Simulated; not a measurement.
Ligand-field states of trans-MnF2(en)2 (C4H16F2MnN4) at its r2SCAN-D4/def2-SVP geometry (relaxed as a sextet).

```
atom    x (Å)    y (Å)    z (Å)
 Mn1  -0.0659  -0.2272  -0.0449
  F2   1.6962  -0.6330  -0.8636
  F3  -1.8888  -0.0500   0.7185
  N4  -0.9645  -0.6814  -2.1139
  C5  -2.0428   0.2893  -2.3096
  C6  -1.5248   1.7102  -2.1195
  N7  -0.9230   1.8581  -0.7991
  H8  -0.1767  -0.5365  -2.7501
  H9  -1.2964  -1.6352  -2.2546
 H10  -2.5294   0.2171  -3.3028
 H11  -2.7917   0.0818  -1.5265
 H12  -0.7590   1.9291  -2.8884
 H13  -2.3687   2.4066  -2.3063
 H14  -1.6015   1.5801  -0.0668
 H15  -0.5922   2.8079  -0.6387
 N16   1.5906   0.7421   1.3607
 C17   1.9244  -0.1665   2.4518
 C18   1.7056  -1.6127   2.0229
 N19   0.3255  -1.8123   1.5761
 H20   2.1315   0.4917   0.5131
 H21   1.7537   1.7146   1.6153
 H22   2.9721  -0.0730   2.8066
 H23   1.2760   0.0628   3.3194
 H24   2.3462  -1.8194   1.1490
 H25   2.0035  -2.2809   2.8555
 H26  -0.3636  -1.5831   2.2964
 H27   0.1637  -2.7804   1.2996
```

CASSCF(5,5) on the Mn 3d shell in def2-SVP, averaged with equal weights over 1 sextet and 12 quartets and 9 doublets, then SC-NEVPT2; no spin–orbit coupling. The space holds no ligand orbitals and no second d shell, so covalent complexes are described poorly.

Task: Estimate the states' energies above the lowest.

Result: 
| state | CASSCF (cm⁻¹) | NEVPT2 (cm⁻¹) |
| --- | --- | --- |
| sextet 1 | 0 | 0 |
| quartet 1 | 24209 | 20246 |
| quartet 2 | 24980 | 21181 |
| quartet 3 | 26377 | 22285 |
| quartet 4 | 27555 | 23928 |
| quartet 5 | 29531 | 26595 |
| quartet 6 | 30294 | 27614 |
| quartet 7 | 30323 | 27580 |
| quartet 8 | 30794 | 28220 |
| quartet 9 | 30898 | 28435 |
| quartet 10 | 35234 | 31172 |
| quartet 11 | 35752 | 31806 |
| quartet 12 | 36272 | 32234 |
| doublet 1 | 35010 | 29672 |
| doublet 2 | 35490 | 30384 |
| doublet 3 | 37563 | 32961 |
| doublet 4 | 38961 | 34856 |
| doublet 5 | 39035 | 34608 |
| doublet 6 | 39603 | 35600 |
| doublet 7 | 39828 | 35697 |
| doublet 8 | 40467 | 36360 |
| doublet 9 | 41215 | 37382 |
The lowest NEVPT2 state is a sextet. It took 4.2 min on 2 threads of AMD EPYC 7R13 on a shared host and a share (18 GiB) of an NVIDIA H100 80GB HBM3, peak host memory 2.1 GiB.
